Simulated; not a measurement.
C2H5F3OSn (`CC[O][Sn]([F])([F])[F]`), relaxed with RKS PBE-D4/def2-SVP from a rough embedded geometry. The force threshold is 0.03 eV/Å; the program also tests the step.

Charge 0, multiplicity 1. Sn: def2 effective core potential.

Start:

```xyz
12

C     0.902    0.590    1.766
C     0.235   -0.125    0.580
O    -0.134    0.793   -0.453
Sn   -0.903   -0.340   -1.920
F    -2.549   -1.193   -1.242
F    -1.443    0.919   -3.372
F     0.333   -1.621   -2.570
H     0.205    1.364    2.107
H     1.201   -0.043    2.545
H     1.822    1.162    1.376
H    -0.661   -0.621    0.978
H     0.991   -0.886    0.205
```

```tsv
step	energy (eV)	largest force (eV/Å)	largest move (Å)
1	-18164.0370	3.474	0.000
2	-18164.3630	1.160	0.114
3	-18164.3928	0.266	0.046
4	-18164.3983	0.089	0.042
5	-18164.4012	0.077	0.075
6	-18164.4017	0.044	0.012
7	-18164.4018	0.007	0.004
```

End:

```xyz
12

C     0.913    0.694    1.735
C     0.293   -0.223    0.697
O    -0.106    0.606   -0.416
Sn   -0.961   -0.288   -1.964
F    -2.594   -1.212   -1.469
F    -1.393    1.025   -3.314
F     0.191   -1.628   -2.766
H     0.182    1.455    2.071
H     1.239    0.105    2.616
H     1.795    1.218    1.316
H    -0.587   -0.757    1.125
H     1.028   -0.994    0.370
```

Run time 18 s (4 threads of an Arm Neoverse V1 on a shared host); peak host memory 0.19 GiB.
